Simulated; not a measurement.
A set of 12 reactions (ligand exchange), with CCSD(T)/CBS values in kJ/mol:

| reaction | ΔE |
| --- | --- |
| `OB(O)OC[SiH3]` + `N=C[O][AlH2]` → `[AlH2][O]/C=N\[SiH3]` + `COB(O)O` | -76.8 |
| `[Cu][I]` + `[SiH3]N[SiH3]` → `[SiH3][N]([SiH3])[Cu]` + HI | 156.5 |
| `C[SiH2]B[SiH3]` + HCl → `C[SiH2]BCl` + SiH₄ | -112.0 |
| `BN(CC)[SiH2]Cl` + `CNCN` → `BN(C)CN` + `CCN[SiH2]Cl` | -19.5 |
| `NB(F)S` + H–F → `NB(F)F` + H₂S | -81.4 |
| `[SiH3]C[CH2][GeH3]` + `CCB(O)S` → `CCB(S)O[SiH3]` + `C[CH2][GeH3]` | -94.3 |
| `[SH][Al]([SH])[Br]` + `CNC` → `C[N](C)[Al]([SH])[Br]` + H₂S | 18.1 |
| `[F][AlH][SbH2]` + H₂S → `[SH][SbH2]` + `[F][AlH2]` | 21.7 |
| `CO[SiH]` + H₂S → `[SiH]S` + CH₃OH | 16.2 |
| `F[Si](F)(Cl)[S][GeH2][Cl]` + `O[SiH2]F` → `F[SiH2][O][GeH2][Cl]` + `F[Si](F)(S)Cl` | 5.4 |
| `C#[C][Na]` + HI → `[Na][I]` + `C#C` | -194.5 |
| `CC[SiH]([AlH2])S` + H–F → `CC[SiH](F)[AlH2]` + H₂S | -47.5 |

Gas-phase electronic energies from the program, PBE0-D4/def2-TZVP geometries. CBS: MP2 limit from def2 TZ/QZ plus the TZ coupled-cluster correction, frozen cores. This one scheme is used for every species. DFT in def2-TZVPP. B3LYP here is the variant with VWN-RPA as its local correlation; programs differ in this. Elements past krypton have def2 core potentials. For Br, Ge, I, Na, Sb outer-core shells are correlated without core-valence functions, which leaves a few kJ/mol of doubt a bond. Scalar relativity is left out up to krypton. One conformer a species, not always the lowest. Close contacts that the SMILES don't draw, and that count in the energies: S···Al 2.51 Å in `CC[SiH]([AlH2])S`.

(1) Give the mean, mean absolute and largest difference (level minus CCSD(T)/CBS, kJ/mol) for: PBE-D4, PBE0-D4, ωB97X-V, B2PLYP, PBE, r2SCAN, PBE0, B3LYP, SCS-MP2/def2-TZVPP, CCSD/def2-TZVPP, CCSD(T)/def2-TZVPP, MP2/def2-QZVPP, SCS-MP2/def2-QZVPP, MP2/CBS(def2). (An estimate is asked.)

The largest T1 diagnostic in the set is 0.026, for `[SiH3][N]([SiH3])[Cu]` (customary mark 0.02).

CCSD(T)/CBS is a level of theory with its own doubt, and the functionals carry their triple-zeta basis error, so these figures describe this set and don't rank the functionals.

Answers

(1) The program gave:
| level | mean | mean absolute | largest |
| --- | --- | --- | --- |
| PBE-D4 | 3.7 | 9.1 | 18.4 |
| PBE0-D4 | 3.0 | 5.7 | 14.1 |
| ωB97X-V | -1.4 | 2.4 | -8.7 |
| B2PLYP | -4.0 | 4.9 | -13.1 |
| PBE | 2.8 | 7.8 | 14.7 |
| r2SCAN | -1.6 | 3.6 | -9.4 |
| PBE0 | 2.2 | 5.6 | -11.2 |
| B3LYP | -4.1 | 6.1 | -21.0 |
| SCS-MP2/def2-TZVPP | -4.0 | 6.2 | -13.5 |
| CCSD/def2-TZVPP | -1.8 | 4.6 | -11.1 |
| CCSD(T)/def2-TZVPP | -0.7 | 4.2 | -12.8 |
| MP2/def2-QZVPP | -1.6 | 4.1 | -9.2 |
| SCS-MP2/def2-QZVPP | -3.9 | 5.0 | -8.5 |
| MP2/CBS(def2) | -1.0 | 4.5 | -9.9 |

Wall-clock times of runs on species here (2 to 15 atoms): PBE0-D4/def2-TZVPP single point (42 runs), 0.15 to 6.5 s each on 2 to 4 threads, plus one NVIDIA H100 GPU for 6 of the runs; wB97X-V/def2-TZVPP single point (42 runs), 0.4 to 15 s each on 2 to 4 threads, plus one NVIDIA H100 GPU for 6 of the runs; CCSD(T)/def2-TZVPP single point (40 runs), 0.25 s to 19 min each on 2 to 4 threads, plus one NVIDIA H100 GPU for 8 of the runs; PBE0-D4/def2-TZVP vibrational analysis (30 runs), 1.2 s to 3 min each on 2 to 4 threads. They ran on various AMD EPYC, Arm Neoverse and Intel Xeon processors (where recorded). Some hosts and some GPUs were shared, and the program was a development build.
